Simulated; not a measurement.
Values are calculated unless marked as measured or tabulated.
Initial-state core-level shifts of the rutherfordium ion Rf2+ when its valence configuration changes from [Rn] 5f14 7s2. Level of theory: scalar-relativistic Kohn-Sham, BLYP, spin-polarised, spherical densities, point nucleus; open shells are filled with parallel spins first (spin-orbit coupling, left out, can overturn this in heavy ions) (a radial shooting solver on a logarithmic mesh with Libxc functionals). Shifts are changes of the shell-averaged eigenvalues in eV (positive: less bound).

| valence | 2s | 4p | 5d | 6s |
|---|---|---|---|---|
| 5f14 7s1.5 7p0.5 | -0.926 | -0.924 | -0.923 | -0.919 |
| 5f13 7s2 7p1 | -10.981 | -11.252 | -10.529 | -8.334 |
| 5f13 7p3 | -14.382 | -14.648 | -13.912 | -11.666 |
| 5f14 7s1 7p1 | -1.799 | -1.796 | -1.796 | -1.788 |
| 5f14 7p2 | -3.617 | -3.608 | -3.607 | -3.587 |
| 5f14 6d1 7s1 | +1.829 | +1.791 | +1.813 | +1.843 |
| 5f14 6d0.5 7s0.5 7p1 | -0.906 | -0.923 | -0.912 | -0.891 |
| 5f14 6d1.5 7s0.5 | +2.665 | +2.610 | +2.647 | +2.695 |
| 5f14 6d2 | +3.476 | +3.407 | +3.457 | +3.527 |

Cost: 10 timed runs behind this took 0.49 to 0.56 s of wall time each (median 0.54 s), on one thread of Arm Neoverse N1. The hosts were shared with other jobs, which can slow a run.
